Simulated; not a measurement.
Species: Ra49+. Configuration: [Kr] 4d3.

Calculated with a radial shooting solver on a logarithmic mesh with Libxc functionals: non-relativistic Kohn-Sham, LDA (Slater exchange, Perdew-Wang correlation), spin-unpolarised, spherical densities, point nucleus; relativity is left out, which matters for an element this heavy.

Energy parts (Ry):
| part | energy |
|---|---|
| total | -42766.7034 |
| kinetic | 42759.1129 |
| electron-nucleus | -93722.0603 |
| Hartree | 8784.3478 |
| exchange-correlation | -588.1038 |

Orbitals (lengths in bohr, moments of r in powers of bohr; r(max) is where P^2 peaks):
| orbital | occ. | eigenvalue (Ry) | <1/r> | r(max) | <r^2> |
|---|---|---|---|---|---|
| 1s | 2 | -6906.668 | 87.40 | 0.01142 | 0.0003951 |
| 2s | 2 | -1335.012 | 20.70 | 0.06184 | 0.006077 |
| 2p | 6 | -1296.123 | 20.74 | 0.04787 | 0.004466 |
| 3s | 2 | -458.7281 | 8.243 | 0.1665 | 0.03582 |
| 3p | 6 | -440.4757 | 8.203 | 0.1560 | 0.03266 |
| 3d | 10 | -406.8636 | 8.128 | 0.1216 | 0.02469 |
| 4s | 2 | -218.6753 | 4.145 | 0.3445 | 0.1358 |
| 4p | 6 | -210.4025 | 4.098 | 0.3390 | 0.1331 |
| 4d | 3 | -195.6832 | 4.002 | 0.3210 | 0.1240 |
| 5s | 0 | -127.6753 | 2.468 | 0.6040 | 0.3799 |
| 5p | 0 | -123.5843 | 2.438 | 0.6048 | 0.3819 |

The highest occupied level is 4d at -2662.4 eV. The electron density at the nucleus is 4.91e+05 e/bohr^3. For comparison, the ionisation energy in NIST's Atomic Spectra Database is 2731 eV (theoretical). In exact Kohn-Sham theory the highest level is minus the ionisation energy, but local and semilocal functionals leave it too shallow, through self-interaction and a potential that decays too fast; potentials with the right tail come closer. The density falls to 0.001 e/bohr^3 at r = 0.91 bohr. Virial ratio -V/T = 2.00018. Summed over all electrons, <r^2> = 1.996 bohr^2, which gives a Langevin (diamagnetic) susceptibility term of -1.58 x 10^-6 cm^3/mol.

Beside tabulated values, note that spin-unpolarised runs miss the spin-polarisation part of the exchange energy of open shells.

The run behind this took 0.08 s on one thread (processor not recorded).
